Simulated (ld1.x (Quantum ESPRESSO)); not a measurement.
# LDA (PZ) PAW dataset for V, scalar-relativistic all-electron reference.

V, PAW, made with ld1.x (Quantum ESPRESSO) 7.5 (LDA (PZ), scalar-relativistic). Core [Ar], reference 3d3 4s1 4p0 (charge +1). Waves: 4s (bound): rcut 1.55, rcutus 2.15 bohr; 4s channel at -0.5 Ry: rcut 1.55, rcutus 2.15 bohr; 4p (bound, empty): rcut 1.80, rcutus 2.40 bohr; 4p channel at 0.05 Ry: rcut 1.80, rcutus 2.40 bohr; 3d (bound): rcut 1.95, rcutus 2.20 bohr; 3d channel at 2.55 Ry: rcut 1.95, rcutus 2.20 bohr. Local part: all-electron potential smoothed inside 2.25 bohr (lloc = -2). Core correction: Bessel-smoothed model core, default radius (core density twice the valence density). Augmentation charge: BESSEL, radius 1.20 bohr.

All-electron outer shells of the reference configuration (LDA (PZ), scalar-relativistic, ld1.x):

```json
{"shell": "3p", "level (eV)": "-51.64", "outermost node (bohr)": "0.35", "outermost maximum (bohr)": "0.84"}
{"shell": "3d", "level (eV)": "-12.92", "outermost node (bohr)": "–", "outermost maximum (bohr)": "0.88"}
{"shell": "4s", "level (eV)": "-11.17", "outermost node (bohr)": "1.17", "outermost maximum (bohr)": "2.59"}
{"shell": "4p", "level (eV)": "-7.02", "outermost node (bohr)": "1.29", "outermost maximum (bohr)": "3.16"}
```

(1) Does this generation succeed?

Answers

(1) No. ld1.x (Quantum ESPRESSO) 7.5 stopped with "run_pseudo: Errors in PS-KS equation": the pseudo-atom solver did not find the valence states with the expected number of nodes, which is the usual sign of a ghost state. Before that it printed "Warning: n=1, l=0 expected 0 nodes, found 1".

Cost: the calculation behind this lasted 0.9 s of wall time on one thread (processor not recorded).
